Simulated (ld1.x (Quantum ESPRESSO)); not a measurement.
**Reading a pseudo-wave (nobelium (No))**

Columns: radius, all-electron u(r) and pseudo u(r) of the 5f shell (level -8.64 eV) of nobelium in the configuration [Xe] 4f14 5d10 5f13.5 6s2 6p6 6d0.5 7s2 7p0; LDA (PZ), scalar-relativistic, PAW scheme, ld1.x (Quantum ESPRESSO) 7.5.

```tsv
r (bohr)	all-electron	pseudo
0.148	0.4947	-0.0120
0.295	0.3029	-0.1483
0.443	-0.4235	-0.5008
0.590	-0.8968	-0.8911
0.738	-1.0599	-1.0722
0.885	-1.0395	-1.0410
1.033	-0.9399	-0.9399
1.180	-0.8182	-0.8182
1.328	-0.6981	-0.6981
1.475	-0.5910	-0.5910
1.623	-0.4981	-0.4981
1.770	-0.4200	-0.4200
1.918	-0.3541	-0.3541
2.065	-0.2995	-0.2995
2.213	-0.2537	-0.2537
2.360	-0.2157	-0.2157
2.508	-0.1837	-0.1837
2.655	-0.1570	-0.1570
2.802	-0.1346	-0.1346
2.950	-0.1155	-0.1155
3.098	-0.0994	-0.0994
3.245	-0.0858	-0.0858
3.393	-0.0741	-0.0741
3.540	-0.0642	-0.0642
3.688	-0.0557	-0.0557
3.835	-0.0484	-0.0484
```

Question: How many radial nodes do the two functions have?

Answer: The all-electron 5f function has n − l − 1 = 1; the pseudo-wave has 0, since the states of the same l below it are removed with the core.

Question: At about which radius was the pseudo-wave matched?

Answer: 0.94 bohr, where the columns begin to agree (steps of 0.15 bohr).

Question: Where does each function peak?

Answer: Outermost all-electron maximum near 0.74 bohr, pseudo maximum near 0.74 bohr (to the table’s step).

Question: Is the pseudo-wave norm-conserving?

Answer: No, it belongs to a PAW set: the norm inside the radius is not constrained, and the difference is carried by the augmentation charge.

Timing: the run behind this took 1.6 s (wall time) on one thread (processor not recorded).
